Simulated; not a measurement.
Values are calculated unless marked as measured or tabulated.
Ionisation ladder of chromium, from Cr11+ to Cr18+. Each ion is in the ground configuration listed by NIST, and IE = E(next ion) - E(this ion). Level of theory: scalar-relativistic Kohn-Sham, BLYP, spin-polarised, spherical densities, finite nucleus; open shells are filled with parallel spins first; Fermi nuclear charge, rms radius 3.6452 fm (a radial shooting solver on a logarithmic mesh with Libxc functionals).

| species | configuration | IE, Delta-SCF (eV) | -e(HOMO) (eV) | HOMO | <r> HOMO (bohr) | IE, NIST (eV) | kind | error (eV) |
|---|---|---|---|---|---|---|---|---|
| Cr11+ | [Ne] 3s2 3p1 | 297.46 | 283.79 | 3p up | 0.775 | 297 | semi-emp. | +0.8 |
| Cr12+ | [Ne] 3s2 | 354.44 | 341.59 | 3s | 0.762 | 354.7 | semi-emp. | -0.3 |
| Cr13+ | [Ne] 3s1 | 386.45 | 372.95 | 3s up | 0.749 | 384.16 | semi-emp. | +2.3 |
| Cr14+ | [Ne] | 1014.4 | 972.54 | 2p | 0.254 | 1011.6 | semi-emp. | +2.8 |
| Cr15+ | [He] 2s2 2p5 | 1099.2 | 1056.8 | 2p down | 0.249 | 1097 | semi-emp. | +2.0 |
| Cr16+ | [He] 2s2 2p4 | 1184.3 | 1142.0 | 2p down | 0.245 | 1188 | semi-emp. | -3.7 |
| Cr17+ | [He] 2s2 2p3 | 1303.0 | 1256.6 | 2p up | 0.238 | 1295 | semi-emp. | +8.2 |
| Cr18+ | [He] 2s2 2p2 | 1396.8 | 1349.9 | 2p up | 0.234 | 1395 | semi-emp. | +2.3 |

Reference values: NIST Atomic Spectra Database (exp. = measured, semi-emp. = semi-empirical, theory = theoretical value adopted there). Errors are taken from the NIST values before rounding. The ionisation energy per charge of the ion left behind rises most, in proportion, at Cr14+ ([Ne]), from 27.604 to 67.626 eV. Against the entries that are not theoretical the mean signed error is +0.2 % and the largest +0.6 %. Open shells are spherical and high-spin; term and fine-structure splittings are not resolved.

Run times: 9 timed runs behind this took 0.07 to 3.4 s of wall time each (median 0.08 s), on one thread (processor not recorded).
